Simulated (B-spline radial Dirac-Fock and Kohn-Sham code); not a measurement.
# Scattering functions of Ir⁴⁺

System: the Ir⁴⁺ ion, configuration [Xe] 4f14 5d3 6s2 (an excited configuration).

The run's input, task.json:

```json
{"items": [{
  "Z": 77,
  "q": 4,
  "cfg": [[1, 0, 2], [2, 0, 2], [2, 1, 6], [3, 0, 2], [3, 1, 6], [3, 2, 10], [4, 0, 2], [4, 1, 6], [4, 2, 10], [4, 3, 14], [5, 0, 2], [5, 1, 6], [5, 2, 3], [6, 0, 2]],
  "A": 193,
  "rrms": 5.4032,
  "do": ["scatter"],
  "s": [0.0, 0.08, 0.09, 0.11, 0.14, 0.17, 0.21, 0.25, 0.3, 0.37, 0.45, 0.54, 0.66, 0.8, 0.98, 1.19, 1.44, 1.75, 2.12, 2.58, 3.14, 3.81, 4.63],
  "pz": [0, 0.1, 0.2, 0.3, 0.4, 0.5, 0.6, 0.8, 1.0, 1.2, 1.4, 1.6, 1.8, 2.0, 2.5, 3.0, 4.0, 5.0, 7.0, 10.0, 15.0, 20.0, 30.0, 40.0, 60.0, 100.0],
  "hv_scatter": [2000, 5000, 8047.8, 10000, 30000, 100000, 200000, 500000]
}]}
```

Launch: `python xray_run.py task.json out`

The computed values come from a radial atomic solver: relativistic Hartree-Fock (Dirac-Fock) wave functions, averaged over the configuration. f₀ is the Fourier transform of the spherical electron density, S the Waller-Hartree incoherent function, and s = sin θ/λ.

```
s (Å⁻¹)      f₀       S
      0  73.000   0.000
   0.08  71.275   1.962
   0.09  70.844   2.402
   0.11  69.873   3.334
   0.14  68.191   4.782
   0.17  66.324   6.214
   0.21  63.682   8.062
   0.25  60.992   9.860
    0.3  57.686  12.057
   0.37  53.284  14.996
   0.45  48.643  18.142
   0.54  43.945  21.449
   0.66  38.525  25.382
    0.8  33.256  29.229
   0.98  27.799  33.425
   1.19  22.971  37.703
   1.44  19.032  42.170
   1.75  16.042  46.958
   2.12  13.739  51.523
   2.58  11.348  55.585
   3.14   8.777  58.989
   3.81   6.615  61.888
   4.63   5.229  64.449
```

f₀ starts at the number of electrons, 73, and has fallen to half at s ≈ 0.71 Å⁻¹. The sum of ⟨r²⟩ over the electrons is 38.43 bohr².
